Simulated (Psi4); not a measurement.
C6H13Te, charge +1, singlet, geometry from GFN2-xTB (a state made from the parent by changing its charge) (all electrons, no relativity); B3LYP/STO-3G (Psi4 1.11).

The Psi4 input:
```
memory 2 GB

molecule {
1 1
  C     1.65639927   -0.53950769   -1.06783427
  C     2.01394217   -0.05564950    0.26002479
  C     2.10320136   -0.95431061    1.44412771
  Te    0.00312691    0.71160316   -0.37816026
  C    -1.28741786   -0.94130866    0.39620253
  C    -2.38415573   -1.20052357   -0.62075328
  C    -1.82321391   -0.55754762    1.76256507
  H     2.15713763   -0.11494546   -1.92805634
  H     1.38223245   -1.58180518   -1.17568321
  H     2.67604522    0.80429317    0.29694005
  H     1.42988114   -1.80531822    1.38046159
  H     1.92974543   -0.41480070    2.37335472
  H     3.12339219   -1.34075194    1.48592398
  H    -0.61999619   -1.80549726    0.46508670
  H    -2.98865258   -2.04043820   -0.28176385
  H    -1.97539430   -1.45265812   -1.59918386
  H    -3.04175095   -0.33888692   -0.72362284
  H    -1.02017358   -0.36512794    2.47316404
  H    -2.42666138   -1.37731673    2.14916644
  H    -2.46093639    0.32297557    1.70255057
}

set basis sto-3g
set scf_type pk

energy('b3lyp')
print_variables()
```

Task: Write the output that Psi4 gives for this input, abridged.

Result: 
```
   => Loading Basis Set <=

    Name: STO-3G
    Role: ORBITAL
    Keyword: BASIS

         ---------------------------------------------------------
                                   SCF
               by Justin Turney, Rob Parrish, Andy Simmonett
                          and Daniel G. A. Smith
                              RKS Reference
         ---------------------------------------------------------

  ==> Geometry <==

    Molecular point group: c1
    Full point group: C1

    Geometry (in Angstrom), charge = 1, multiplicity = 1:

       Center              X                  Y                   Z               Mass
    ------------   -----------------  -----------------  -----------------  -----------------
         C            1.647554120732    -0.678363768763    -0.991728926865    12.000000000000
         C            2.005097020732    -0.194505578763     0.336130133135    12.000000000000
         C            2.094356210732    -1.093166688763     1.520233053135    12.000000000000
         TE          -0.005718239268     0.572747081237    -0.302054916865   129.906222748000
         C           -1.296263009268    -1.080164738763     0.472307873135    12.000000000000
         C           -2.393000879268    -1.339379648763    -0.544647936865    12.000000000000
         C           -1.832059059268    -0.696403698763     1.838670413135    12.000000000000
         H            2.148292480732    -0.253801538763    -1.851950996865     1.007825032230
         H            1.373387300732    -1.720661258763    -1.099577866865     1.007825032230
         H            2.667200070732     0.665437091237     0.373045393135     1.007825032230
         H            1.421035990732    -1.944174298763     1.456566933135     1.007825032230
         H            1.920900280732    -0.553656778763     2.449460063135     1.007825032230
         H            3.114547040732    -1.479608018763     1.562029323135     1.007825032230
         H           -0.628841339268    -1.944353338763     0.541192043135     1.007825032230
         H           -2.997497729268    -2.179294278763    -0.205658506865     1.007825032230
         H           -1.984239449268    -1.591514198763    -1.523078516865     1.007825032230
         H           -3.050596099268    -0.477742998763    -0.647517496865     1.007825032230
         H           -1.029018729268    -0.503984018763     2.549269383135     1.007825032230
         H           -2.435506529268    -1.516172808763     2.225271783135     1.007825032230
         H           -2.469781539268     0.184119491237     1.778655913135     1.007825032230

  Running in c1 symmetry.

  Rotational constants: A =      0.06605  B =      0.04126  C =      0.03281 [cm^-1]
  Rotational constants: A =   1980.19112  B =   1237.08623  C =    983.56615 [MHz]
  Nuclear repulsion =  712.534294230596402

  Charge       = 1
  Multiplicity = 1
  Electrons    = 100
  Nalpha       = 50
  Nbeta        = 50

  ==> Algorithm <==

  SCF Algorithm Type is PK.
  DIIS enabled.
  MOM disabled.
  Fractional occupation disabled.
  Guess Type is SAD.
  Energy threshold   = 1.00e-06
  Density threshold  = 1.00e-06
  Integral threshold = 1.00e-12

  ==> Primary Basis <==

  Basis Set: STO-3G
    Blend: STO-3G
    Number of shells: 42
    Number of basis functions: 70
    Number of Cartesian functions: 72
    Spherical Harmonics?: true
    Max angular momentum: 2

  ==> DFT Potential <==

   => LibXC <=

    Version 7.1.2
    S. Lehtola, C. Steigemann, M. J. T. Oliveira, and M. A. L. Marques,  SoftwareX 7, 1–5 (2018) (10.1016/j.softx.2017.11.002)

   => Composite Functional: B3LYP <=

    B3LYP Hyb-GGA Exchange-Correlation Functional

    P. J. Stephens, F. J. Devlin, C. F. Chabalowski, and M. J. Frisch,  J. Phys. Chem. 98, 11623 (1994) (10.1021/j100096a001)

    Deriv               =              1
    GGA                 =           TRUE
    Meta                =          FALSE

    Exchange Hybrid     =           TRUE
    MP2 Hybrid          =          FALSE

   => Exchange Functionals <=

    0.0800   Slater exchange
    0.7200         Becke 88

   => Exact (HF) Exchange <=

    0.2000               HF

   => Correlation Functionals <=

    0.1900   Vosko, Wilk & Nusair (VWN5_RPA)
    0.8100   Lee, Yang & Parr

   => LibXC Density Thresholds  <==

    XC_HYB_GGA_XC_B3LYP:  1.00E-15

   => Molecular Quadrature <=

    Radial Scheme          =       TREUTLER
    Pruning Scheme         =           NONE
    Nuclear Scheme         =       TREUTLER

    Blocking Scheme        =         OCTREE
    BS radius alpha        =              1
    Pruning alpha          =              1
    Radial Points          =             75
    Spherical Points       =            302
    Total Points           =         418256
    Total Blocks           =           3116
    Max Points             =            256
    Max Functions          =             65
    Weights Tolerance      =       1.00E-15

  ==> Integral Setup <==

  Using in-core PK algorithm.
   Calculation information:
      Number of atoms:                  20
      Number of AO shells:              42
      Number of primitives:            126
      Number of atomic orbitals:        72
      Number of basis functions:        70

      Integral cutoff                 1.00e-12
      Number of threads:                 1

  Performing in-core PK
  Using 6177710 doubles for integral storage.
  We computed 348390 shell quartets total.
  Whereas there are 408156 unique shell quartets.

  ==> DiskJK: Disk-Based J/K Matrices <==

    J tasked:                  Yes
    K tasked:                  Yes
    wK tasked:                  No
    Schwarz Cutoff:          1E-12

  Minimum eigenvalue in the overlap matrix is 2.0568051723E-01.
  Reciprocal condition number of the overlap matrix is 8.0544690135E-02.
    Using symmetric orthogonalization.

  ==> Pre-Iterations <==

  SCF Guess: Superposition of Atomic Densities via on-the-fly atomic UHF (no occupation information).

   -------------------------
    Irrep   Nso     Nmo
   -------------------------
     A         70      70
   -------------------------
    Total      70      70
   -------------------------

  ==> Iterations <==

                        Total Energy        Delta E     RMS |[F,P]|

   @RKS iter SAD: -6777.78780690500207   -6.77779e+03   0.00000e+00
   @RKS iter   1: -6782.48987986949760   -4.70207e+00   6.84695e-03 DIIS/ADIIS
   @RKS iter   2: -6782.09488646497539    3.94993e-01   1.17934e-02 DIIS/ADIIS
   @RKS iter   3: -6782.68353102394667   -5.88645e-01   1.13002e-03 DIIS/ADIIS
   @RKS iter   4: -6782.68698724233855   -3.45622e-03   5.94870e-04 DIIS/ADIIS
   @RKS iter   5: -6782.68817421113818   -1.18697e-03   6.42548e-05 DIIS
   @RKS iter   6: -6782.68818899117014   -1.47800e-05   1.09993e-05 DIIS
   @RKS iter   7: -6782.68818934717820   -3.56008e-07   2.58979e-06 DIIS
   @RKS iter   8: -6782.68818937453125   -2.73531e-08   9.43819e-07 DIIS
  Energy and wave function converged.

  ==> Post-Iterations <==

   Electrons on quadrature grid:
      Ntotal   =  100.0001076000 ; deviation = 1.076e-04

    Orbital Energies [Eh]
    ---------------------

    Doubly Occupied:

       1A   -1107.959669     2A   -164.785015     3A   -157.131214
       4A   -157.130479     5A   -157.130283     6A    -31.699695
       7A    -29.006861     8A    -29.004088     9A    -29.003348
      10A    -20.593922    11A    -20.593427    12A    -20.593001
      13A    -20.591151    14A    -20.591138    15A    -10.275293
      16A    -10.259194    17A    -10.233335    18A    -10.210238
      19A    -10.175594    20A    -10.174445    21A     -5.436457
      22A     -4.241479    23A     -4.231001    24A     -4.228619
      25A     -1.515425    26A     -1.511422    27A     -1.509448
      28A     -1.501512    29A     -1.500990    30A     -1.013505
      31A     -0.941524    32A     -0.878443    33A     -0.824387
      34A     -0.761291    35A     -0.746847    36A     -0.682381
      37A     -0.657053    38A     -0.622928    39A     -0.601840
      40A     -0.579270    41A     -0.561985    42A     -0.546988
      43A     -0.542250    44A     -0.534738    45A     -0.517704
      46A     -0.489894    47A     -0.484656    48A     -0.471132
      49A     -0.427321    50A     -0.417000

    Virtual:

      51A     -0.161613    52A     -0.125439    53A     -0.082801
      54A      0.153868    55A      0.193409    56A      0.198985
      57A      0.212990    58A      0.227092    59A      0.234264
      60A      0.258103    61A      0.283918    62A      0.301184
      63A      0.308551    64A      0.320915    65A      0.339151
      66A      0.343914    67A      0.344429    68A      0.351303
      69A      0.360056    70A      0.378195

    Final Occupation by Irrep:
              A
    DOCC [    50 ]
    NA   [    50 ]
    NB   [    50 ]

  @RKS Final Energy: -6782.68818937453125

   => Energetics <=

    Nuclear Repulsion Energy =            712.5342942305964016
    One-Electron Energy =              -10740.8130562358837778
    Two-Electron Energy =                3413.1197734636220957
    DFT Exchange-Correlation Energy =    -167.5292008328653139
    Empirical Dispersion Energy =           0.0000000000000000
    VV10 Nonlocal Energy =                  0.0000000000000000
    Total Energy =                      -6782.6881893745303387

Computation Completed

Properties will be evaluated at   0.000000,   0.000000,   0.000000 [a0]

Properties computed using the SCF density matrix

 Multipole Moments:

 ------------------------------------------------------------------------------------
     Multipole            Electronic (a.u.)      Nuclear  (a.u.)        Total (a.u.)
 ------------------------------------------------------------------------------------

 L = 1.  Multiply by 2.5417464519 to convert [e a0] to [Debye]
 Dipole X            :          2.5620713           -1.6882062            0.8738651
 Dipole Y            :         25.5567144          -26.5023950           -0.9456806
 Dipole Z            :        -14.3234448           14.5256433            0.2021985
 Magnitude           :                                                    1.3033941

 ------------------------------------------------------------------------------------

  Variable Map:
  ----------------------------------------------------------------------------
  "CURRENT ENERGY"              =>   -6782.688189374531
  "CURRENT REFERENCE ENERGY"    =>   -6782.688189374531
  "DD SOLVATION ENERGY"         =>       0.000000000000
  "DFT FUNCTIONAL TOTAL ENERGY" =>   -6782.688189374530
  "DFT TOTAL ENERGY"            =>   -6782.688189374530
  "DFT VV10 ENERGY"             =>       0.000000000000
  "DFT XC ENERGY"               =>    -167.529200832865
  "GRID ELECTRONS ALPHA"        =>      50.000053799992
  "GRID ELECTRONS BETA"         =>      50.000053799992
  "GRID ELECTRONS TOTAL"        =>     100.000107599985
  "NUCLEAR REPULSION ENERGY"    =>     712.534294230596
  "ONE-ELECTRON ENERGY"         =>  -10740.813056235884
  "PCM POLARIZATION ENERGY"     =>       0.000000000000
  "PE ENERGY"                   =>       0.000000000000
  "SCF ITERATION ENERGY"        =>   -6782.688189374531
  "SCF ITERATIONS"              =>       8.000000000000
  "SCF TOTAL ENERGY"            =>   -6782.688189374531
  "TWO-ELECTRON ENERGY"         =>    3413.119773463622
  "XC GRID RADIAL POINTS"       =>      75.000000000000
  "XC GRID SPHERICAL POINTS"    =>     302.000000000000
  "XC GRID TOTAL POINTS"        =>  418256.000000000000

  Array Variable Map:
  ----------------------------------------------------------------------------
  "CURRENT DIPOLE"              =>       0.873865077708 ... 0.202198541369 1 by 3
  "SCF DIPOLE"                  =>       0.873865077708 ... 0.202198541369 1 by 3
  "SCF TOTAL ENERGIES"          =>   -6777.787806905002 ... -6782.688189374531 1 by 9
```
